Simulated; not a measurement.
Here is a job for the program.
Input:
```yaml
crystal:
  periodic: [false, false, false]
  atoms:
    - {symbol: Cl, position_ang: [-0.00000000, -0.00000000, -2.27968828]}
    - {symbol: I, position_ang: [0.00000000, 0.00000000, 0.73122077]}
basis:
  gaussian:
    orbitals: STO-3G
hamiltonian:
  xc: pbe0
  dispersion: d3bj
total_charge: -1
magnetization: {spin_polarized: true, initial_magnetization: 1}
```

Question: What does this run give for the number of basis functions, <S^2>?

Answer: 
```json
{
 "number_of_basis_functions": "36",
 "<S^2>": "0.750"
}
```

A gas-phase anion may not be bound at this level; its values then depend on the basis.
